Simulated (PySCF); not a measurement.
Predicted microwave data (PBE0-D3(BJ)/def2-SVP geometry optimisation, gas phase (PySCF)) for one isomer of C3H8AsB:

```
Rotational constants : A = 6840, B = 1461, C = 1300 MHz
Dipole components    : |μa| = 1.01 D, |μb| = 0.55 D, |μc| = 0.26 D
Inertial defect      : -30.90 u·Å²
κ                    : -0.94
```

Question: Which candidate fits, each taken in the one conformer that was computed?
A. `[BH2:1][AsH:2][CH2:3][CH:4]=[CH2:5]` with H–B1–As2–C3 -149° and 41°, B1–As2–C3–C4 177°, As2–C3–C4–C5 -113°
B. `[CH2:1]=[CH:2][CH2:3][BH:4][AsH2:5]` with C1–C2–C3–B4 -84°, C2–C3–B4–As5 102°, C3–B4–As5–H 146° and 50°
C. `[AsH2:1][BH:2][CH:3]1[CH2:4][CH2:5]1` with H–As1–B2–C3 -138° and -41°, As1–B2–C3–C4 -144°
D. `CC#C[BH2-][AsH3+]`

Answer: B. It is C=CCB[AsH2], a near-prolate asymmetric top, point group C1. The candidates at the same level (rigid rotor, commonest isotopes):

```tsv
SMILES	A (MHz)	B (MHz)	C (MHz)	μa (D)	μb (D)	μc (D)	Δ (u·Å²)	point group	rotor
CC#C[BH2-][AsH3+]	9112	1100	1006	2.17	3.36	0.00	-12.72	Cs	near-prolate asymmetric top
B[AsH]CC=C	9963	1512	1422	0.80	0.47	0.22	-29.44	C1	near-prolate asymmetric top
[AsH2]BC1CC1	13374	1088	1077	1.57	0.45	0.40	-32.74	–	–
C=CCB[AsH2]	6840	1461	1300	1.01	0.55	0.26	-30.90	C1	near-prolate asymmetric top
```

`B[AsH]CC=C` has A 46 % too high; `[AsH2]BC1CC1` has A 96 % too high; `CC#C[BH2-][AsH3+]` has A 33 % too high. No structure here is proved a minimum.

Timing: 4 timed runs behind this (PBE0-D3(BJ)/def2-SVP geometry optimisation; inputs of 13 atoms) took 48 s to 1.7 min of wall time each, on one thread of various Arm Neoverse processors. The hosts were shared, so the times are rough.
